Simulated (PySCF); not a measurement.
Isomers of C5H7NOSi, mass 125.030 u with the commonest isotopes. Computed with PySCF, PBE0-D3(BJ)/def2-SVP geometry optimisation, gas phase. One conformer each, none proved a minimum here; rigid rotors.

Task: Order these by radius of gyration √(Σ m r²/M), smallest first.
A. `[O:1]=[C:2]=[N:3][SiH:4]1[CH2:5][CH:6]=[CH:7][CH2:8]1` with N3–Si4–C5–C6 106°, Si4–C5–C6–C7 7°, C6–C7–C8–Si4 -7°, N3–Si4–C8–C7 -106° (1-isocyanato-1-silacyclopent-3-ene)
B. `[O:1]=[CH:2][NH:3][C:4]1=[CH:5][SiH2:6][CH:7]=[CH:8]1` with O1–C2–N3–C4 0°, C2–N3–C4–C5 1°
C. `[H]/[N:1]=[CH:2]\[SiH2:3][c:4]1[cH:5][cH:6][cH:7][o:8]1` with N1–C2–Si3–C4 -8°, C2–Si3–C4–C5 -124°

Result: C (2.095 Å), B (2.158 Å), A (2.214 Å).

Task: Order these by rotational constant C, smallest first.
A. `[H]/[N:1]=[CH:2]\[SiH2:3][c:4]1[cH:5][cH:6][cH:7][o:8]1` with N1–C2–Si3–C4 -8°, C2–Si3–C4–C5 -124°
B. `[O:1]=[CH:2][NH:3][C:4]1=[CH:5][SiH2:6][CH:7]=[CH:8]1` with O1–C2–N3–C4 0°, C2–N3–C4–C5 1°
C. `[O:1]=[C:2]=[N:3][SiH:4]1[CH2:5][CH:6]=[CH:7][CH2:8]1` with N3–Si4–C5–C6 106°, Si4–C5–C6–C7 7°, C6–C7–C8–Si4 -7°, N3–Si4–C8–C7 -106°

Result: B (872.1 MHz), C (912.1 MHz), A (974.0 MHz).

Task: Order these by rotational constant B, smallest first.
A. `[O:1]=[CH:2][NH:3][C:4]1=[CH:5][SiH2:6][CH:7]=[CH:8]1` with O1–C2–N3–C4 0°, C2–N3–C4–C5 1°
B. `[O:1]=[C:2]=[N:3][SiH:4]1[CH2:5][CH:6]=[CH:7][CH2:8]1` with N3–Si4–C5–C6 106°, Si4–C5–C6–C7 7°, C6–C7–C8–Si4 -7°, N3–Si4–C8–C7 -106° (1-isocyanato-1-silacyclopent-3-ene)
C. `[H]/[N:1]=[CH:2]\[SiH2:3][c:4]1[cH:5][cH:6][cH:7][o:8]1` with N1–C2–Si3–C4 -8°, C2–Si3–C4–C5 -124°

Result: B (945.5 MHz), A (1092 MHz), C (1162 MHz).

```csv
SMILES,point group,Ia (u·Å²),Ib (u·Å²),Ic (u·Å²),κ,μa (D),μb (D),μc (D)
[H]/N=C\[SiH2]c1ccco1,C1,143.61,434.77,518.90,-0.85,2.11,1.37,0.04
O=CNC1=C[SiH2]C=C1,Cs,122.68,462.71,579.48,-0.86,0.29,3.84,0.02
O=C=N[SiH]1CC=CC1,Cs,137.62,534.49,554.06,-0.98,2.47,0.00,0.61
```

Time and hardware: 3 timed runs behind this (PBE0-D3(BJ)/def2-SVP geometry optimisation; inputs of 15 atoms) took 1.9 to 3.2 min of wall time each, on one thread of Arm Neoverse N1 or Intel Xeon at 2.7 GHz (where recorded). Some hosts were shared, so the times are rough.
